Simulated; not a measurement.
A set of 12 reactions (substitution), with CCSD(T)/CBS values in kJ/mol:

```csv
reaction,ΔE
`C=NCO[SiH3]` + `[SiH3]S` → `[SiH3]OCS[SiH3]` + `C=N`,17.7
`BCCI` + HBr → `BrCI` + `BC`,29.7
`BC(C)O[SiH3]` + `[NH]=[Mo](=[NH])([NH2])[OH]` → `C[O][Mo](=[NH])(=[NH])[NH2]` + `BCO[SiH3]`,53.4
`CCCOCF` + `[OH][Mg][O][SiH3]` → `C[O][Mg][O][SiH3]` + `CCOCF`,54.8
`OC([SiH3])O[SiH3]` + H–F → `OC(F)[SiH3]` + `O[SiH3]`,3.2
`C[S][Al]([CH3])[Cl]` + `N=O` → `CN=O` + `[CH3][Al]([SH])[Cl]`,-34.1
`CC(C)(C)C(=O)O` + `[NH]=[Ta]([NH2])([NH2])[OH]` → `CC(C)(C)[N]=[Ta]([NH2])([NH2])[OH]` + `O=CO`,21.3
`CC(C)(C)OC(C)(C)C` + `C1N[SiH2]1` → `CN1C[SiH2]1` + `CC(C)OC(C)(C)C`,18.8
`C=COCCCC` + `SBCl` → `CSBCl` + `C=COCCC`,6.2
`CC(C)CF` + `CC(C)(C)O` → `CC(C)COC(C)(C)C` + H–F,-6.5
`O=C[SiH](O)S` + `OCF` → `O=COCF` + `O[SiH2]S`,-36.3
`BCO/C=N/C` + `OC(F)F` → `BCOC(F)F` + `C/N=C/O`,12.7
```

Isolated molecules relaxed with PBE0-D4/def2-TZVP; ΔE leaves out vibrations. CCSD(T)/CBS adds triple-zeta CCSD(T) − MP2 to the extrapolated MP2 energy (def2 sets, frozen cores). This one scheme is used for every species. Double bonds are as drawn, so ΔE can hold a change between cis and trans. Functionals use def2-TZVPP. Elements past krypton have def2 core potentials. For Br, I, Mg, Mo, Ta outer-core shells are correlated without core-valence functions, which leaves a few kJ/mol of doubt a bond. Scalar relativity is left out up to krypton. Each species was taken in one conformer, which may not be the lowest.

**Question.** Give the mean, mean absolute and largest difference (level minus CCSD(T)/CBS, kJ/mol) for: r2SCAN-D4, PBE0-D4, ωB97X-V, ωB97M-V, B2PLYP, r2SCAN, PBE0, HF/def2-TZVPP, CCSD/def2-TZVPP, HF/def2-QZVPP, MP2/def2-QZVPP, SCS-MP2/def2-QZVPP, MP2/CBS(def2), CCSD/CBS(def2). (An estimate is asked.)

**Answer.** The program gave:
| level | mean | mean absolute | largest |
| --- | --- | --- | --- |
| r2SCAN-D4 | -2.5 | 5.8 | 11.5 |
| PBE0-D4 | -1.8 | 3.5 | -7.7 |
| ωB97X-V | -1.5 | 4.9 | 10.7 |
| ωB97M-V | -0.3 | 3.3 | 8.8 |
| B2PLYP | -3.5 | 7.0 | 14.7 |
| r2SCAN | -2.6 | 7.2 | 16.2 |
| PBE0 | -2.4 | 7.0 | 16.8 |
| HF/def2-TZVPP | -3.8 | 12.9 | 30.5 |
| CCSD/def2-TZVPP | -0.4 | 3.0 | -5.2 |
| HF/def2-QZVPP | -4.1 | 13.1 | 30.4 |
| MP2/def2-QZVPP | -1.0 | 3.3 | -12.0 |
| SCS-MP2/def2-QZVPP | -2.0 | 2.7 | -9.7 |
| MP2/CBS(def2) | -0.7 | 3.5 | -10.7 |
| CCSD/CBS(def2) | 0.3 | 1.7 | 4.2 |

The largest T1 diagnostic in the set is 0.022, for `[NH]=[Mo](=[NH])([NH2])[OH]` (customary mark 0.02).

CCSD(T)/CBS is a level of theory with its own doubt, and the functionals carry their triple-zeta basis error, so these figures describe this set and don't rank the functionals.

Wall times of runs on species here (2 to 27 atoms): PBE0-D4/def2-TZVPP single point (47 runs), 0.15 to 14 s each on 2 to 6 threads, plus one NVIDIA H100 GPU for 9 of the runs; wB97X-V/def2-TZVPP single point (47 runs), 0.4 to 17 s each on 2 to 6 threads, plus one NVIDIA H100 GPU for 9 of the runs; MP2/def2-QZVPP single point (38 runs), 4.1 to 52 s each on 2 to 6 threads, plus one NVIDIA H100 GPU for 9 of the runs; PBE0-D4/def2-TZVP vibrational analysis (31 runs), 1.2 s to 4.7 min each on 2 to 4 threads. They ran on various AMD EPYC, Arm Neoverse and Intel Xeon processors (where recorded). Some hosts and some GPUs were shared with other jobs. The program was a development build.
